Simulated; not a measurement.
Zr, configuration [Kr] 4d2 5s2.

All-electron calculation, non-relativistic Kohn-Sham, PBE, spin-polarised, spherical densities, point nucleus; open shells are filled with parallel spins first (spin-orbit coupling, left out, can overturn this in heavy ions); relativity is left out, which matters for an element this heavy. Program: a radial shooting solver on a logarithmic mesh with Libxc functionals.

Energy parts (hartree):
| part | energy |
|---|---|
| total | -3540.48019 |
| kinetic | 3538.72111 |
| electron-nucleus | -8431.87688 |
| Hartree | 1464.67617 |
| exchange-correlation | -112.00059 |

Orbitals (lengths in bohr, moments of r in powers of bohr; r(max) is where P^2 peaks):
orbital  occ.  eigenvalue (hartree)      <r^4>   r(max)
1s up       1             -640.1964  9.619e-06  0.02522
1s down     1             -640.1967  9.619e-06  0.02522
2s up       1             -87.33523   0.001856   0.1413
2s down     1             -87.32951   0.001856   0.1413
2p up       3             -80.03862   0.001256   0.1114
2p down     3             -80.03455   0.001256   0.1114
3s up       1             -14.26478    0.09958   0.4188
3s down     1             -14.26196    0.09953   0.4188
3p up       3             -11.52479     0.1060   0.4069
3p down     3             -11.52153     0.1059   0.4070
3d up       5              -6.53285     0.1199   0.3473
3d down     5              -6.52768     0.1196   0.3474
4s up       1              -1.93216      4.680    1.104
4s down     1              -1.89468      4.607    1.101
4p up       3              -1.20033      7.722    1.192
4p down     3              -1.15817      7.631    1.186
4d up       2              -0.16304      79.98    1.578
4d down     0              -0.11972      110.3    1.572
5s up       1              -0.16593      413.7    3.189
5s down     1              -0.14416      503.9    3.304

The highest occupied level is 5s down at -3.923 eV. Summed over all electrons, <r^2> = 67.01 bohr^2, which gives a Langevin (diamagnetic) susceptibility term of -53.1 x 10^-6 cm^3/mol. The spin density at the nucleus is -0.1181 e/bohr^3 (1s 0.0026, 2s -0.1454, 3s 0.0849, 4s -0.7384, 5s 0.6782). The density falls to 0.001 e/bohr^3 at r = 5.11 bohr. Spin moment in Bohr magnetons: 2. Virial ratio -V/T = 2.00050. The electron density at the nucleus is 4.453e+04 e/bohr^3. For comparison, the ionisation energy in NIST's Atomic Spectra Database is 6.634 eV (measured). In exact Kohn-Sham theory the highest level is minus the ionisation energy, but local and semilocal functionals leave it too shallow, through self-interaction and a potential that decays too fast; potentials with the right tail come closer.

Cost: the calculation behind this took 3.4 s of wall time on one thread (processor not recorded).
